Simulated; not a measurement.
Ra3+, configuration [Hg] 6p5 (the NIST ground configuration). All-electron calculation, Dirac Kohn-Sham, PBE, spin-unpolarised, spherical densities, finite nucleus; open shells fill j = l - 1/2 first; Fermi nuclear charge, rms radius 5.7211 fm. Program: a radial shooting solver on a logarithmic mesh with Libxc functionals.

Normalised radial functions P(r) = r R(r) (large component), r in bohr:

| r | 5d5/2 | 6p1/2 |
|---|---|---|
| 0.0025 | 0.0002 | 0.0192 |
| 0.00291 | 0.0002 | 0.0226 |
| 0.003361 | 0.0004 | 0.0264 |
| 0.003913 | 0.0005 | 0.0312 |
| 0.004555 | 0.0008 | 0.0368 |
| 0.005261 | 0.0012 | 0.0431 |
| 0.006124 | 0.0019 | 0.0509 |
| 0.007073 | 0.0028 | 0.0594 |
| 0.008234 | 0.0042 | 0.0698 |
| 0.009509 | 0.0062 | 0.0808 |
| 0.01107 | 0.0093 | 0.0937 |
| 0.01278 | 0.0135 | 0.1067 |
| 0.01488 | 0.0198 | 0.1209 |
| 0.01719 | 0.0283 | 0.1338 |
| 0.02001 | 0.0408 | 0.1455 |
| 0.02311 | 0.0570 | 0.1533 |
| 0.0269 | 0.0799 | 0.1555 |
| 0.03132 | 0.1101 | 0.1490 |
| 0.03617 | 0.1463 | 0.1322 |
| 0.04211 | 0.1929 | 0.1008 |
| 0.04863 | 0.2442 | 0.0574 |
| 0.05661 | 0.3029 | -0.0018 |
| 0.06538 | 0.3577 | -0.0662 |
| 0.07612 | 0.4057 | -0.1342 |
| 0.0879 | 0.4305 | -0.1871 |
| 0.1023 | 0.4205 | -0.2155 |
| 0.1182 | 0.3638 | -0.2033 |
| 0.1376 | 0.2452 | -0.1412 |
| 0.1602 | 0.0678 | -0.0322 |
| 0.185 | -0.1381 | 0.0959 |
| 0.2153 | -0.3611 | 0.2230 |
| 0.2487 | -0.5329 | 0.2971 |
| 0.2895 | -0.6210 | 0.2906 |
| 0.3344 | -0.5790 | 0.1907 |
| 0.3893 | -0.3887 | 0.0041 |
| 0.4496 | -0.0902 | -0.2033 |
| 0.5233 | 0.2953 | -0.3857 |
| 0.6044 | 0.6577 | -0.4624 |
| 0.7036 | 0.9620 | -0.4017 |
| 0.8126 | 1.1244 | -0.2109 |
| 0.946 | 1.1431 | 0.0870 |
| 1.101 | 1.0258 | 0.4098 |
| 1.272 | 0.8347 | 0.6676 |
| 1.481 | 0.6044 | 0.8349 |
| 1.71 | 0.4024 | 0.8733 |
| 1.991 | 0.2337 | 0.7973 |
| 2.299 | 0.1240 | 0.6489 |
| 2.676 | 0.0551 | 0.4606 |
| 3.091 | 0.0220 | 0.2948 |
| 3.598 | 0.0070 | 0.1606 |
| 4.156 | 0.0019 | 0.0780 |
| 4.838 | 0.0004 | 0.0304 |
| 5.587 | 0.0001 | 0.0102 |
| 6.505 | 0.0000 | 0.0026 |

5d5/2: eigenvalue -90.632 eV, 2 radial nodes at r = 0.168, 0.467 bohr, <r> = 1.01 bohr, 90 % of the charge inside 1.48 bohr. 6p1/2: eigenvalue -43.410 eV, 4 radial nodes at r = 0.0564, 0.166, 0.390, 0.908 bohr, <r> = 1.85 bohr, 90 % of the charge inside 2.65 bohr.

The calculation behind this needed 0.18 s on one thread (processor not recorded).
